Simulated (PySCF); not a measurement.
Precursor series Mo OH-NH2. Gas-phase values, no solvent. One relaxed conformer stands for each flexible species; it need not be the lowest. In the def2 sets, heavy atoms carry core potentials. All members: neutral, multiplicity 1. Level: TPSSh-D3(BJ)/def2-TZVP // TPSS-D3(BJ)/def2-SVP (PySCF), beside PBE-D3(BJ)/def2-TZVP // TPSS-D3(BJ)/def2-SVP (PySCF) at the same geometries.  Orbital energies are measured against the vacuum level.

| species | LUMO, PBE (eV) | LUMO, TPSSh-D3(BJ) (eV) |
|---|---|---|
| [Mo(OH)6] | -4.21 | -3.98 |
| [Mo(OH)5(NH2)] | -3.84 | -3.59 |
| [Mo(OH)4(NH2)2] | -3.53 | -3.27 |
| [Mo(OH)3(NH2)3] | -3.20 | -2.94 |
| [Mo(OH)2(NH2)4] | -2.92 | -2.65 |
| [Mo(OH)(NH2)5] | -2.72 | withheld |
| [Mo(NH2)6] | -2.33 | -2.03 |

Task: Fit y = a + b·x, y being the LUMO at the first level, to the 6 complete rows by least squares, with x = the PBE value in eV. Give a, b and the rms residual, and predict the withheld value.

Result: Means of the 6 rows: x̄ = -3.3383, ȳ = -3.0767 eV. Σ(x − x̄)² = 2.2591 and Σ(x − x̄)(y − ȳ) = 2.3348, so b = 1.034 and a = ȳ − b·x̄ = 0.375 eV. The rms residual is 0.005 eV. At x = -2.72 the line gives -2.44 eV. The run for [Mo(OH)(NH2)5] gave -2.45 eV, so the line is off by 0.01 eV, no more than the last digit of the table.

Codes: PySCF.
